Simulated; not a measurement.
The numbers below are computed, except where a source is named.
Problem. The lawrencium ion Lr2+, 101 electrons, occupied as [Rn] 5f13 7s1 7p1 (not the ground configuration). Level of theory: Dirac Kohn-Sham, PBE, spin-unpolarised, spherical densities, point nucleus; open shells fill j = l - 1/2 first (a radial shooting solver on a logarithmic mesh with Libxc functionals). Some entries of the table are withheld. Estimate them.

orbital,occ.,eigenvalue (eV),r(max) (bohr)
1s1/2,2,-153873.2,0.006450
2s1/2,2,-30078.37,0.04032
2p1/2,2,-29078.88,0.02769
2p3/2,4,-22232.67,0.03820
3s1/2,2,-7871.369,0.1148
3p1/2,2,-7422.640,0.1056
3p3/2,4,-5798.727,0.1261
3d3/2,4,-5132.296,0.09608
3d5/2,6,-4828.885,0.1013
4s1/2,2,-2149.962,0.2545
4p1/2,2,-1942.402,(1)
4p3/2,4,-1495.699,(2)
4d3/2,4,-1180.201,0.2746
4d5/2,6,-1102.617,0.2850
4f5/2,6,-686.9531,0.2364
4f7/2,8,-665.0244,0.2409
5s1/2,2,-522.5146,0.5147
5p1/2,2,(3),0.5242
5p3/2,4,(4),0.5997
5d3/2,4,-193.0882,(5)
5d5/2,6,-175.7129,(6)
6s1/2,2,-94.3330,(7)
6p1/2,2,-67.4928,1.147
6p3/2,4,-47.7639,1.357
5f5/2,6,(8),0.7521
5f7/2,7,(9),0.7679
7s1/2,1,-20.6872,2.569
7p1/2,1,-15.1427,3.003
7p3/2,0,-12.5952,3.518

Solution. 
(1) 4p1/2 r(max) (bohr): 0.2497
(2) 4p3/2 r(max) (bohr): 0.2882
(3) 5p1/2 eigenvalue (eV): -435.7779
(4) 5p3/2 eigenvalue (eV): -317.0271
(5) 5d3/2 r(max) (bohr): 0.6305
(6) 5d5/2 r(max) (bohr): 0.6536
(7) 6s1/2 r(max) (bohr): 1.067
(8) 5f5/2 eigenvalue (eV): -37.5405
(9) 5f7/2 eigenvalue (eV): -34.7635

The calculation behind this needed 0.26 s on one thread (processor not recorded).
